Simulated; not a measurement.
Effect of the nuclear size on the bohrium ion Bh+, [Rn] 5f14 6d4 7s2. Calculated with a radial shooting solver on a logarithmic mesh with Libxc functionals: Dirac Kohn-Sham, exchange-only LDA, spin-unpolarised, spherical densities, finite nucleus; open shells are shared between the two j in proportion to 2j + 1; Fermi nuclear charge, rms radius 5.97 fm. The rms radius is varied about that value; shifts are against it.

\begin{tabular}{lrrrrrrrrr}
rms radius (fm) & total energy shift (eV) & density at nucleus (e/bohr^3) & 1s1/2 shift (meV) & 2s1/2 shift (meV) & 6s1/2 shift (meV) & 6p1/2 shift (meV) & 7s1/2 shift (meV) & 6d5/2 shift (meV) & 7p1/2 (empty) shift (meV) \\ \hline
5.364 & -309 & 2.44e+07 & -113000 & -22600 & -94.8 & -6.65 & -9.80 & 4.69 & 0.943 \\
5.4835 & -249 & 2.396e+07 & -90900 & -18200 & -76.4 & -5.36 & -7.90 & 3.78 & 0.759 \\
5.9733 & 0 & 2.234e+07 & 0.000 & 0.000 & 0.000 & 0.000 & 0.000 & 0.000 & 0.000 \\
6.1704 & 101 & 2.175e+07 & 37000 & 7400 & 31.0 & 2.20 & 3.21 & -1.54 & -0.308 \\
6.5945 & 321 & 2.059e+07 & 117000 & 23500 & 98.4 & 6.99 & 10.2 & -4.88 & -0.973 \\
\end{tabular}

Slopes of the eigenvalues against <r^2> in GHz/fm^2, as finite differences over the two radii next to the reference (eigenvalue slopes, not the field-shift constants of lines): 1s1/2 3860000, 2s1/2 773000, 6s1/2 3240, 6p1/2 228, 7s1/2 335, 6d5/2 -161, 7p1/2 (empty) -32.2.

Run times: 5 timed runs behind this took 0.23 s of wall time each, on one thread (processor not recorded).
